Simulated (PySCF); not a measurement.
Species: MoCpCl2(NCMe), C7H8Cl2MoN (quartet state).
Bonds: Mo1–C2, Mo1–C3, Mo1–C4, Mo1–C5, Mo1–C6, Mo1–Cl12, Mo1–Cl13, Mo1–N14, C2–C3, C2–C6, C3–C4, C4–C5, C5–C6, N14–C15, C15–C16. Hydrogens: H7 on C2; H8 on C3; H9 on C4; H10 on C5; H11 on C6; H17, H18, H19 on C16.

Computed by this run: PBE0-D3(BJ)/def2-SVP geometry optimisation, gas phase, def2 core potentials past Kr in PySCF 2.14.0; unrestricted, density fitting, grid level 1; the optimiser is geomeTRIC in internal coordinates, started from a GFN2-xTB structure with every atom displaced at random (about 0.03 Å).

Step 0: E = -35749.1210 eV
```
atom  x, y, z in Å  |  force x, y, z in eV/Å
Mo1     0.3907    0.6307   -0.1436   -0.551   3.531  -1.002
C2      1.0002    1.9826    1.6358   -0.066   2.107   0.335
C3      1.6417    0.7494    1.6851    8.460   2.651   0.628
C4      0.8519   -0.2620    1.9193   -6.890  -2.989   1.412
C5     -0.5436    0.3162    1.9534    1.716   0.540   0.478
C6     -0.3799    1.7438    1.7938   -0.134  -1.711   0.724
H7      1.5074    2.9701    1.6664   -0.372  -0.658  -0.496
H8      2.8241    0.6517    1.7402   -2.528   0.282  -0.513
H9      0.9720   -1.2775    2.2537    0.697  -0.525  -0.342
H10    -1.4548   -0.1615    2.3307    0.140  -0.142  -0.525
H11    -1.1661    2.4691    1.9596   -0.189   0.247  -0.489
Cl12    2.1708    0.7645   -1.6765    0.235  -0.211   0.170
Cl13   -0.8681    2.2961   -1.6081    0.531  -0.837   0.956
N14    -0.4613   -0.6761   -1.2365   -1.880  -4.760  -3.265
C15    -0.8413   -1.5328   -1.9778    1.965   4.770   4.065
C16    -1.3254   -2.4515   -2.8624   -1.031  -3.393  -2.216
H17    -1.0326   -2.1965   -3.9105   -0.163  -0.097   0.451
H18    -2.4395   -2.5302   -2.8060    0.484   0.092  -0.082
H19    -0.9089   -3.4929   -2.6320   -0.421   1.103  -0.288
```

Step 1: E = -35750.5716 eV
```
atom  x, y, z in Å  |  force x, y, z in eV/Å
Mo1     0.4081    0.6809   -0.1176   -0.314   1.297  -0.477
C2      1.0283    2.0498    1.6865   -0.093  -0.546   0.182
C3      1.7312    0.8103    1.7590    0.660   0.435   0.494
C4      0.8222   -0.2294    1.9724   -1.876  -0.435   0.482
C5     -0.5140    0.3455    1.9821    1.120   0.397   0.529
C6     -0.3555    1.7510    1.8268   -0.105  -0.202   0.405
H7      1.5017    3.0270    1.6561   -0.093   0.114  -0.336
H8      2.8122    0.7212    1.7601    0.179  -0.082  -0.227
H9      0.9546   -1.2739    2.2505    0.539  -0.052  -0.349
H10    -1.4323   -0.1519    2.2892   -0.057  -0.134  -0.340
H11    -1.1649    2.4722    1.9269    0.001   0.076  -0.395
Cl12    2.2072    0.7987   -1.6362    0.188  -0.229   0.060
Cl13   -0.7821    2.2717   -1.4317   -0.099  -0.073   0.135
N14    -0.4888   -0.7576   -1.2764   -0.193  -1.301  -0.639
C15    -0.8708   -1.5792   -2.0070    0.233   1.074   0.709
C16    -1.3772   -2.5322   -2.9451   -0.220  -0.696  -0.434
H17    -1.0972   -2.2605   -3.9759    0.008   0.120   0.096
H18    -2.4749   -2.6129   -2.8882    0.050   0.158   0.041
H19    -0.9706   -3.5373   -2.7469    0.072   0.079   0.063
```

Step 2: E = -35750.7623 eV
```
atom  x, y, z in Å  |  force x, y, z in eV/Å
Mo1     0.4009    0.7003   -0.1002   -0.089   0.664  -0.205
C2      1.0237    2.0475    1.6993    0.367  -0.230   0.102
C3      1.7489    0.8156    1.7949   -0.439   0.112   0.212
C4      0.8068   -0.2266    2.0002   -0.146   0.002   0.242
C5     -0.4916    0.3670    2.0172   -0.207  -0.003   0.463
C6     -0.3622    1.7654    1.8439    0.244  -0.204   0.216
H7      1.4839    3.0276    1.6060   -0.043   0.094  -0.212
H8      2.8284    0.7162    1.7548    0.138  -0.044  -0.142
H9      0.9787   -1.2819    2.2161    0.255   0.054  -0.211
H10    -1.4170   -0.1450    2.2735   -0.082  -0.105  -0.243
H11    -1.1754    2.4902    1.8749    0.059  -0.022  -0.228
Cl12    2.2212    0.7668   -1.6108    0.060  -0.171   0.063
Cl13   -0.8050    2.2688   -1.3810   -0.192   0.080  -0.076
N14    -0.4948   -0.7907   -1.2743    0.344   0.054   0.404
C15    -0.8811   -1.5890   -2.0084   -0.307  -0.279  -0.429
C16    -1.3847   -2.5466   -2.9667    0.010  -0.038   0.040
H17    -1.0951   -2.2415   -3.9815    0.002   0.054  -0.029
H18    -2.4797   -2.6085   -2.9043   -0.044   0.052  -0.008
H19    -0.9688   -3.5422   -2.7688    0.072  -0.070   0.040
```

Task: Estimate the geometry and energy of step 3. (The exact step hangs on the optimiser's Hessian estimate; all steps are aligned on step 2, rigid shifts and turns removed.)

Result: E = -35750.8461 eV, largest force 0.686 eV/Å
```
atom  x, y, z in Å  |  force x, y, z in eV/Å
Mo1     0.3903    0.7202   -0.0757   -0.107   0.264  -0.152
C2      1.0387    2.0554    1.7074    0.145  -0.319   0.078
C3      1.7516    0.8239    1.8270   -0.496  -0.188  -0.012
C4      0.7941   -0.2199    2.0367    0.665   0.169  -0.011
C5     -0.4984    0.3698    2.0632   -0.156   0.088   0.100
C6     -0.3470    1.7625    1.8592   -0.074   0.142   0.134
H7      1.4840    3.0358    1.5412   -0.058  -0.013  -0.042
H8      2.8305    0.7089    1.7407    0.008  -0.063  -0.039
H9      1.0194   -1.2760    2.1843    0.027   0.018  -0.040
H10    -1.4357   -0.1543    2.2534    0.014   0.035  -0.113
H11    -1.1532    2.4915    1.8151   -0.032   0.011  -0.064
Cl12    2.2289    0.7246   -1.5718   -0.020  -0.090   0.047
Cl13   -0.8596    2.2773   -1.3565   -0.050  -0.070  -0.011
N14    -0.4982   -0.8194   -1.2527    0.285   0.197   0.367
C15    -0.8929   -1.5994   -2.0028   -0.229  -0.346  -0.416
C16    -1.3867   -2.5509   -2.9839    0.124   0.264   0.284
H17    -1.0864   -2.2111   -3.9845   -0.011  -0.022  -0.053
H18    -2.4820   -2.6018   -2.9255   -0.045  -0.030  -0.041
H19    -0.9602   -3.5438   -2.7902    0.010  -0.049  -0.016
```

The energy changes by -0.0838 eV. The first-order estimate −F·Δx gives -0.1493 eV and the mean of the old and new forces, exact on a quadratic surface, -0.0828 eV. The step makes an angle of 57° with the force vector and moves no atom by more than 0.065 Å.

What follows is the cost of the whole optimisation. On AMD EPYC 9B45, one thread, no GPU, shared host with 96 logical CPUs at a one-minute load of 25, this took 12 min and 1.6 GiB of memory at its peak.
